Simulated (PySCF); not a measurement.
**Two-component Hartree-Fock for Md(74+) (mendelevium, charge +74)**

Start: [Ar] 3d9; 3d3/2 filled at m_j = -3/2, -1/2, +1/2, +3/2; 3d5/2 filled at m_j = -3/2, -1/2, +1/2, +3/2, +5/2. Calculated with PySCF 2.14 in an uncontracted even-tempered set (15 s from 28 bohr⁻², ratio 2.8; 13 p from 37 bohr⁻², ratio 2.8; 8 d from 37 bohr⁻², ratio 2.8; 3 f from 130 bohr⁻², ratio 3): generalised Hartree-Fock with the X2C-1e Hamiltonian and a Gaussian nucleus; one run each with spin-orbit coupling (SO) switched off, then screened by Boettger's factors.

```
spinor shell  electrons  ε, spin-free (eV)  ε, screened SO (eV)  weight of nominal j (screened SO)  rms radius, screened SO (bohr)
       1s1/2          2          -151990.5            -151850.0                              1.000                          0.0131
       2s1/2          2           -33921.4             -33877.4                              1.000                          0.0533
       2p1/2          2           -28298.8             -32966.1                              1.000                          0.0441
       2p3/2          4           -28298.8             -26771.8                              1.000                          0.0548
       3s1/2          2           -12470.0             -12457.5                              1.000                           0.134
       3p1/2          2           -10890.2             -12063.6                              1.000                           0.126
       3p3/2          4           -10890.2             -10491.9                              1.000                           0.147
       3d3/2          4            -9758.4              -9939.8                              1.000                           0.125
       3d5/2          5            -9758.4              -9634.2                              1.000                           0.130
```

```tsv
quantity	spin-free	screened SO
E (hartree)	-30051.07956	-30213.14353
M_J	5/2	5/2
⟨J²⟩	8.750	8.750
⟨L²⟩	6.000	6.268
⟨S²⟩	0.750	1.019
```

Each row is a mean over spinors that exchange with the open shell spreads, by up to 38.638 eV (3p3/2).

Breit and QED terms are absent; they matter most for the inner s and p1/2 levels.

Densities and radii are taken from the X2C orbitals without a picture-change correction, which distorts them close to the nucleus.

Without spin-orbit coupling the j labels of p, d and f shells carry no meaning; the spin-free column gives the mean over the occupied spinors of each nl shell.
